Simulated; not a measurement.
Relaxation of [SiH2]+ (start shape: bent 120). Method: frozen-core MP2/def2-TZVP, unrestricted.

Input:
```yaml
crystal:
  periodic: [false, false, false]
  atoms:
    - { symbol: Si, position_ang: [0.0, 0.0, -0.4795] }
    - { symbol: H, position_ang: [1.2457, 0.0, 0.2397] }
    - { symbol: H, position_ang: [-1.2457, 0.0, 0.2397] }
basis:
  gaussian: { orbitals: def2-TZVP }
correlation:
  method: mp2
scf:
  omitted_lower_state_checks: [cluster_reference, increment]
total_charge: 1
magnetization:
  spin_polarized: true
  initial_magnetization: 1
relax:
  f_tol: 0.004
  max_steps: 150
  escape_saddle: false
```

Output:

```
[...]
these checks for a lower state are left out or cut short: cluster_reference, increment
integrals: 0.01 GiB planned
344 factors; integrals over basis functions are off by at most 2.9e-4 eV
mean field: 0.07 GiB planned
mean field evaluation 1: about -7883.5436 eV, gradient 7.0e0 eV
mean field evaluation 2: about -7883.5437 eV, gradient 7.0e0 eV
mean field evaluation 4: about -7884.1100 eV, gradient 6.5e-1 eV
mean field evaluation 8: about -7884.1190 eV, gradient 1.5e-4 eV
mean field -7884.11903100 eV, -289.7360303413 hartree, gradient 2.4e-6 eV, S^2 0.754996; 0 other end points of the search recorded, 0 dependent functions left out
5 core orbitals not correlated
reference -7884.11903100 eV, -289.7360303413 hartree; 3, 2 occupied and 41, 42 virtual orbitals, 344 factors
densities: 0.06 GiB planned
second order -1.88966192 eV of doubles, -0.00000000 eV of singles
the calculation of the forces begins
relax step   1: F+E_penalty+E_count = -7886.00869292 eV  Δ(F+E_penalty+E_count) = +0.000e0 eV  max|allowed force component| = 7.305e-1 eV/Å  Δτ_max = 0.0000 Å  (32 SCF iters, accepted)
these checks for a lower state are left out or cut short: starts, cluster_reference, orbital_swaps, neighbouring_geometries, increment
integrals: 0.01 GiB planned
344 factors; integrals over basis functions are off by at most 2.9e-4 eV
mean field: 0.07 GiB planned
mean field evaluation 16: about -7884.1371 eV, gradient 3.6e-3 eV
mean field -7884.13694596 eV, -289.7366887041 hartree, gradient 8.2e-7 eV, S^2 0.755453; 0 other end points of the search recorded, 0 dependent functions left out
5 core orbitals not correlated
reference -7884.13694596 eV, -289.7366887041 hartree; 3, 2 occupied and 41, 42 virtual orbitals, 344 factors
densities: 0.06 GiB planned
second order -1.89607516 eV of doubles, -0.00000000 eV of singles
the calculation of the forces begins
relax step   2: F+E_penalty+E_count = -7886.03302113 eV  Δ(F+E_penalty+E_count) = -2.433e-2 eV  max|allowed force component| = 2.307e-1 eV/Å  Δτ_max = 0.0240 Å  (30 SCF iters, accepted)
these checks for a lower state are left out or cut short: starts, cluster_reference, orbital_swaps, neighbouring_geometries, increment
integrals: 0.01 GiB planned
344 factors; integrals over basis functions are off by at most 2.9e-4 eV
mean field: 0.07 GiB planned
mean field evaluation 32: about -7884.1366 eV, gradient 2.8e-6 eV
mean field -7884.13660019 eV, -289.7366759971 hartree, gradient 2.8e-6 eV, S^2 0.755714; 0 other end points of the search recorded, 0 dependent functions left out
5 core orbitals not correlated
reference -7884.13660019 eV, -289.7366759971 hartree; 3, 2 occupied and 41, 42 virtual orbitals, 344 factors
densities: 0.06 GiB planned
second order -1.89894540 eV of doubles, -0.00000000 eV of singles
the calculation of the forces begins
relax step   3: F+E_penalty+E_count = -7886.03554559 eV  Δ(F+E_penalty+E_count) = -2.524e-3 eV  max|allowed force component| = 6.609e-3 eV/Å  Δτ_max = 0.0083 Å  (29 SCF iters, accepted)
these checks for a lower state are left out or cut short: starts, cluster_reference, orbital_swaps, neighbouring_geometries, increment
integrals: 0.01 GiB planned
344 factors; integrals over basis functions are off by at most 2.9e-4 eV
mean field: 0.07 GiB planned
mean field -7884.13650520 eV, -289.7366725063 hartree, gradient 1.1e-6 eV, S^2 0.755715; 0 other end points of the search recorded, 0 dependent functions left out
5 core orbitals not correlated
reference -7884.13650520 eV, -289.7366725063 hartree; 3, 2 occupied and 41, 42 virtual orbitals, 344 factors
densities: 0.06 GiB planned
second order -1.89904454 eV of doubles, -0.00000000 eV of singles
the calculation of the forces begins
relax step   4: F+E_penalty+E_count = -7886.03554974 eV  Δ(F+E_penalty+E_count) = -4.151e-6 eV  max|allowed force component| = 1.217e-3 eV/Å  Δτ_max = 0.0009 Å  (24 SCF iters, accepted)
these checks for a lower state are left out or cut short: cluster_reference, increment
integrals: 0.01 GiB planned
344 factors; integrals over basis functions are off by at most 2.9e-4 eV
mean field: 0.07 GiB planned
mean field -7884.13650520 eV, -289.7366725063 hartree, gradient 1.1e-6 eV, S^2 0.755715; 1 other end points of the search recorded, 0 dependent functions left out
5 core orbitals not correlated
reference -7884.13650520 eV, -289.7366725063 hartree; 3, 2 occupied and 41, 42 virtual orbitals, 344 factors
densities: 0.06 GiB planned
second order -1.89904454 eV of doubles, -0.00000000 eV of singles
the calculation of the forces begins
Total energy: -7886.03554974 eV, -289.8064611060 hartree
Atom 0 at     0.000000    -0.000000    -0.491017 Å, force     0.000000     0.000000    -0.001217 eV/Å
Atom 1 at     1.278205     0.000000     0.245458 Å, force    -0.000620    -0.000000     0.000608 eV/Å
Atom 2 at    -1.278205     0.000000     0.245458 Å, force     0.000620    -0.000000     0.000608 eV/Å
Dipole moment:     0.000000    -0.000000    -0.008370 e Å
Checks for a lower state left out: cluster_reference, increment
```

Vibrations at the relaxed geometry, end of the output:

```
mean field -7884.13660233 eV, -289.7366760761 hartree, gradient 2.2e-6 eV, S^2 0.755701; 0 other end points of the search recorded, 0 dependent functions left out
5 core orbitals not correlated
reference -7884.13660233 eV, -289.7366760761 hartree; 3, 2 occupied and 41, 42 virtual orbitals, 346 factors
densities: 0.06 GiB planned
second order -1.89893900 eV of doubles, -0.00000000 eV of singles
the calculation of the forces begins
Total energy: -7886.03555145 eV, -289.8064611690 hartree
Atom 0 at     0.000000     0.000000    -0.491017 Å, force     0.000000    -0.000000    -0.001209 eV/Å
Atom 1 at     1.278205     0.000000     0.245458 Å, force    -0.000625     0.000000     0.000605 eV/Å
Atom 2 at    -1.278205     0.000000     0.245458 Å, force     0.000625     0.000000     0.000605 eV/Å
Dipole moment:     0.000000    -0.000000    -0.008370 e Å
Vibrations: 934.17 2268.54 2343.57 cm⁻¹, zero-point energy 0.343826 eV
Checks for a lower state left out: cluster_reference, increment
```

Outcome: the intended bonds are there, in a shape that is bent, 120°; minimum. <S²> of the reference = 0.76. Bonds are judged by distance (1.2 times the sum of covalent radii, 1.32 for bridging hydrogen, 1.5 where pieces are held stiffly; atoms across a flat four-ring of two O, N, S or halogen bridges, and doubly bridged s-block atoms, are not joined).
